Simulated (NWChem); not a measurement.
System: C3H2F2O2; SMILES C=C1OC(F)(F)O1

Input file for NWChem:

```
start job
memory heap 200 mb stack 900 mb global 1100 mb
geometry units angstroms noautosym nocenter noautoz
  C      0.000000     0.000000     2.478467
  C      0.000000     0.000000     1.160076
  O      1.009479     0.000000     0.225518
  C      0.000000     0.000000    -0.728147
  F      0.000000     1.065384    -1.499986
  F      0.000000    -1.065384    -1.499986
  O     -1.009479     0.000000     0.225518
  H      0.946460     0.000000     3.016219
  H     -0.946460     0.000000     3.016219
end
basis spherical
  * library 6-31g*
end
dft
  xc xpbe96 cpbe96
  iterations 150
end
cosmo
  do_cosmo_smd true
  solvent dmf
end
task dft energy
```

Geometry: optimised at PBE0/def2-SVP. Solvent: N,N-dimethylformamide.

Level: PBE/6-31G* with SMD (1 M gas to 1 M solution), gas-phase geometry.

What results follow from this input? (PBE/6-31G* (spherical d), SMD on the gas-phase geometry.) Quantities: solvation free energy (kcal/mol); cavity-dispersion-structure term (kcal/mol); dipole in solution (D).


```yaml
solvation free energy (kcal/mol): -1.4
cavity-dispersion-structure term (kcal/mol): 0.4
dipole in solution (D): 1.02
```
